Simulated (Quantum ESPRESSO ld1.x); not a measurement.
Values are calculated unless marked as measured or tabulated.
Neutral radium, configuration [Rn] 7s2. Level of theory: scalar-relativistic Kohn-Sham, LDA (Slater exchange, Perdew-Zunger correlation), spin-unpolarised, spherical densities, point nucleus (ld1.x of Quantum ESPRESSO 7.5).

X-ray form factor f0, the Fourier transform of the density (f0(0) = 88):

sin(theta)/lambda (1/angstrom)  f0 (electrons)
0.05                                    86.196
0.1                                     82.291
0.15                                    77.996
0.2                                     73.715
0.25                                    69.573
0.3                                     65.698
0.4                                     58.865
0.5                                     53.014
0.6                                     47.904
0.8                                     39.609
1                                       33.343
1.25                                    27.249
1.5                                     22.498
2                                       16.535

Run time: the calculation behind this took 0.83 s (wall time) on one thread of Intel Xeon at 2.6 GHz. The host was shared with other jobs.
